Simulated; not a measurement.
SnCl(OMe)3 (C₃H₉ClO₃Sn). The state is a singlet with charge 0. Geometry PBE0-D4/def2-SVP.

```xyz
17

Sn    0.0089    0.0054    0.0169
Cl    2.0039    0.1620    1.2411
O    -1.1685   -1.3015    0.8793
C    -1.4339   -1.2388    2.2601
H    -0.5138   -1.1958    2.8714
H    -1.9786   -2.1553    2.5380
H    -2.0674   -0.3738    2.5273
O     0.4224   -0.5718   -1.8092
C     1.2358   -1.6964   -2.0444
H     2.2006   -1.6465   -1.5071
H     1.4543   -1.7316   -3.1238
H     0.7347   -2.6419   -1.7687
O    -0.8591    1.7616   -0.0272
C    -0.1457    2.9058   -0.4325
H     0.7899    3.0503    0.1385
H    -0.7883    3.7822   -0.2512
H     0.1049    2.8859   -1.5085
```

In the def2 sets Sn takes a core potential, while STO-3G treats all electrons; there is no spin–orbit coupling.

(1) Estimate the orbital energies around the gap (eV) with HF/STO-3G, LDA (SPW92)/def2-TZVP, LDA (SPW92)/def2-TZVPD, PBE0-D4/def2-SVP, CAM-B3LYP-D4/def2-TZVP.

Answers

(1) 
```csv
orbital,HF/STO-3G,LDA (SPW92)/def2-TZVP,LDA (SPW92)/def2-TZVPD,PBE0-D4/def2-SVP,CAM-B3LYP-D4/def2-TZVP
HOMO−13,-15.63,-11.00,-11.03,-12.56,-14.20
HOMO−12,-15.62,-11.00,-11.03,-12.56,-14.19
HOMO−11,-14.62,-10.84,-10.87,-12.32,-13.91
HOMO−10,-13.71,-10.82,-10.85,-12.25,-13.80
HOMO−9,-13.70,-10.81,-10.85,-12.25,-13.80
HOMO−8,-12.49,-10.07,-10.11,-11.35,-12.81
HOMO−7,-10.62,-8.14,-8.18,-9.36,-10.93
HOMO−6,-10.61,-8.14,-8.18,-9.35,-10.93
HOMO−5,-9.90,-7.84,-7.88,-9.04,-10.60
HOMO−4,-9.68,-7.40,-7.45,-8.63,-10.19
HOMO−3,-9.67,-7.40,-7.44,-8.62,-10.19
HOMO−2,-9.10,-6.91,-6.95,-8.25,-9.84
HOMO−1,-8.83,-6.77,-6.81,-8.12,-9.71
HOMO,-8.82,-6.77,-6.81,-8.11,-9.70
LUMO,6.90,-3.40,-3.46,-1.94,-1.08
LUMO+1,9.11,-0.41,-0.58,1.12,1.62
LUMO+2,10.46,-0.40,-0.54,1.13,1.63
LUMO+3,10.50,-0.37,-0.53,1.16,1.66
LUMO+4,17.86,0.70,-0.22,2.27,2.45
LUMO+5,17.87,1.12,0.28,2.83,2.90
```

Time and hardware: 5 timed runs behind this (inputs of 17 atoms) took 1.7 to 20 s of wall time each (median 7.5 s), on 4 threads of Intel Xeon at 2.5 GHz. Among them: PBE0-D4/def2-SVP single point, 7 s; CAM-B3LYP-D4/def2-TZVP single point, 20 s. Launch command: `dft run in.yaml --threads 4 --pin off --events-out ev --progress --plain --max-ram 4787MiB`. The times give a sense of scale, and aren't a controlled comparison. The hosts were shared, so the times are rough. The program was a development build.
